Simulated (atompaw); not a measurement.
**PBEsol PAW (atompaw) dataset for Ti (Z = 22), scalar-relativistic all-electron reference.**

atompaw 4.2.0.5 was run on this input:

```
Ti 22
GGA-PBESOL scalarrelativistic loggrid 1500 logderivrange -7 5 301
4 4 3 0 0 0
4 0 1.5
4 1 0.5
3 2 2
0 0 0
c
c
v
v
c
v
v
v
2
1.75 1.45 1.15 1.50
n
n
y
0.3
n
custom polynom vanderbiltortho sinc
3 1 troulliermartins
1.40
1.75
1.20
1.75
1.75
1.75
PWSCFOUT
UPFDX 0.0125d0 UPFXMIN -7.d0 UPFZMESH 22.d0
END
```

Command:

```bash
atompaw < Ti.input > Ti.log
```

Resulting log (summary file):

```
Completed calculations for Ti (AE)

 Exchange-correlation type: GGA, Perdew-Burke-Ernzerhof modified (PBEsol)

 Radial integration grid is logarithmic
 r0 =   3.7230371E-04 h =   8.1906817E-03   n =      1500 rmax =   8.0000000E+01

 Scalar relativistic calculation

 AEatom converged in  40 iterations
   nz     =  22.00
   delta  =       2.448377649124E-17

 All Electron Orbital energies:
  n  l      occupancy      energy
  1  0      2.0000000E+00 -3.5746770E+02
  2  0      2.0000000E+00 -3.9460956E+01
  3  0      2.0000000E+00 -4.6404218E+00
  4  0      1.5000000E+00 -3.5811639E-01
  2  1      6.0000000E+00 -3.2676479E+01
  3  1      6.0000000E+00 -2.9002290E+00
  4  1      5.0000000E-01 -1.3071300E-01
  3  2      2.0000000E+00 -3.6039129E-01

 Total energy
   Total                    :    -1705.08591599583633

 ---
 Completed calculations for Ti (SC)

 Exchange-correlation type: GGA, Perdew-Burke-Ernzerhof modified (PBEsol)

 Radial integration grid is logarithmic
 r0 =   3.7230371E-04 h =   8.1906817E-03   n =      1500 rmax =   8.0000000E+01

 Scalar relativistic calculation

 SCatom converged in   4 iterations
   nz     =  22.00
   delta  =       1.196678424837E-15

 Valence Electron Orbital energies:
  n  l      occupancy      energy
   3  0      2.0000000E+00 -4.6404218E+00
   4  0      1.5000000E+00 -3.5811639E-01
   3  1      6.0000000E+00 -2.9002290E+00
   4  1      5.0000000E-01 -1.3071300E-01
   3  2      2.0000000E+00 -3.6039129E-01

 Total energy
   Total                    :    -1705.08591599372971
   Valence                  :     -181.12888060711828

 PAW parameters:
       lmax =            2
         rc =    1.7593809629146973
        irc =         1034
   rc_shape =    1.4572228612381093
    rc_vloc =    1.1585016943878403
    rc_core =    1.5057685558396783
   Vloc: Norm-conserving Troullier-Martins with l= 3;e=   1.0000E+00
   Projector type: polynomial pseudization + Vanderbilt ortho.
   Sinc^2 compensation charge shape zeroed at   1.4572E+00

 Number of basis functions     6
 No.   n  nodes  l      Energy         Cp coeff         Occ
  1    3    2    0   -0.4640422E+01  0.2206101E+01  0.2000000E+01
  2    4    3    0   -0.3581164E+00  0.3406158E+02  0.1500000E+01
  3    3    1    1   -0.2900229E+01  0.1238589E+01  0.6000000E+01
  4    4    2    1   -0.1307130E+00  0.9638185E+02  0.5000000E+00
  5    3    0    2   -0.3603913E+00 -0.8874181E+02  0.2000000E+01
  6  999    1    2    0.3000000E+00 -0.6545218E+01  0.0000000E+00

 Eigenvalues of overlap operator (in the basis of projectors):
    1        3.18703510E-01
    2        6.11834298E-01
    3        8.35685944E-01
    4        1.18296694E+02
    5        1.39927640E+04
    6        2.71533588E+04

 Orbital leakage outside PAW augmentation regions
   orb  is_core?  %out_of_sphere
   1 0    T          -0.00
   2 0    T           0.00
   3 0    F           4.15
   4 0    F          94.38
   2 1    T           0.00
   3 1    F           7.89
   4 1    F          97.61
   3 2    F          33.01

 Summary of PAW energies
   Total valence energy     :   -181.12889047008264
   Smooth energy            :     27.53814988630914
   One center               :   -208.66704035639177
   Smooth kinetic           :     42.73149046622883
   Vloc energy              :    -26.62724019967752
   Smooth exch-corr         :    -14.24999404849810
   One-center xc            :    -67.56976514975720
```

The run took about 8.2 s on one core of a shared server CPU.
